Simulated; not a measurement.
Results of a calculation; reference values are marked as such.
Ionisation of Db, [Rn] 5f14 6d3 7s2, to Db+, [Rn] 5f14 6d2 7s2, under several functionals. Dirac Kohn-Sham, spin-unpolarised, spherical densities, finite nucleus; open shells fill j = l - 1/2 first; a radial shooting solver on a logarithmic mesh with Libxc functionals.

functional                                        E(Db) (hartree)  Exc (hartree)  IE (eV)  -e(HOMO) (eV)  <r> HOMO (bohr)  IE error (eV)
revPBE                                                -39719.9982      -617.9605    6.986          3.154            2.469         +0.186
exchange-only B88                                     -39714.9865      -612.8926    6.189          2.441            2.520         -0.611
exchange-only PBE                                     -39712.4889      -610.3668    6.184          2.456            2.534         -0.616
LDA (Slater exchange, VWN5 correlation)               -39700.2657      -598.0616    7.319          3.433            2.449         +0.519
RPBE                                                  -39720.2900      -618.2540    6.978          3.153            2.473         +0.178
Wu-Cohen GGA                                          -39716.9737      -614.9131    7.115          3.250            2.456         +0.315
XLYP                                                  -39722.5890      -620.5587    6.956          3.115            2.479         +0.156
LDA (Slater exchange, Perdew-Zunger correlation)      -39700.2396      -598.0353    7.320          3.435            2.450         +0.520
BLYP                                                  -39720.8335      -618.7883    6.937          3.092            2.475         +0.137

NIST Atomic Spectra Database: 6.8 eV (theoretical). Closest: BLYP. The Delta-SCF values span 1.14 eV, the total energies 22.35 hartree. The highest occupied level is 6d3/2. Spin polarisation and multiplet splitting are left out, so open shells lie too high by an amount that depends on their filling.

Beside tabulated values, note that spin-unpolarised runs miss the spin-polarisation part of the exchange energy of open shells.

Cost: 18 timed runs behind this took 0.21 to 0.25 s of wall time each (median 0.22 s), on one thread (processor not recorded).
